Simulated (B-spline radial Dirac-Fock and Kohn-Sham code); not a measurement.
# X-ray scattering factor of Th⁷²⁺

System: the Th⁷²⁺ ion, configuration [Ne] 3s2 3p6.

The computed values come from a radial finite-basis atomic code: Dirac-Fock orbitals of the configuration average with a finite nucleus. f₀ is the Fourier transform of the spherical electron density, S the Waller-Hartree incoherent function, and s = sin θ/λ. The electron scattering factor follows from the Mott-Bethe formula f_e = 0.023934 Å⁻¹·(Z − f₀)/s².

```
s (Å⁻¹)      f₀       S  f_e (Å)
      0  18.000   0.000        –
   0.05  17.996   0.005  689.338
    0.1  17.984   0.018  172.364
   0.15  17.963   0.041   76.628
    0.2  17.935   0.073   43.120
   0.25  17.898   0.114   27.611
    0.3  17.854   0.164   19.186
   0.35  17.801   0.222   14.106
    0.4  17.741   0.289   10.809
   0.45  17.674   0.364    8.548
    0.5  17.599   0.446    6.931
    0.6  17.426   0.634    4.825
    0.7  17.226   0.850    3.555
    0.8  17.000   1.092    2.730
    0.9  16.750   1.355    2.164
      1  16.477   1.637    1.760
    1.1  16.184   1.936    1.460
    1.2  15.873   2.247    1.232
    1.4  15.207   2.897    0.913
    1.6  14.496   3.565    0.706
    1.8  13.760   4.233    0.563
      2  13.015   4.887    0.461
    2.5  11.216   6.410    0.302
      3   9.639   7.732    0.214
    3.5   8.366   8.852    0.159
      4   7.395   9.793    0.124
      5   6.131  11.247    0.080
      6   5.327  12.331    0.056
```

f₀ starts at the number of electrons, 18, and has fallen to half at s ≈ 3.25 Å⁻¹. The sum of ⟨r²⟩ over the electrons is 0.2219 bohr². For an ion f_e diverges as s goes to zero, because of the net charge.
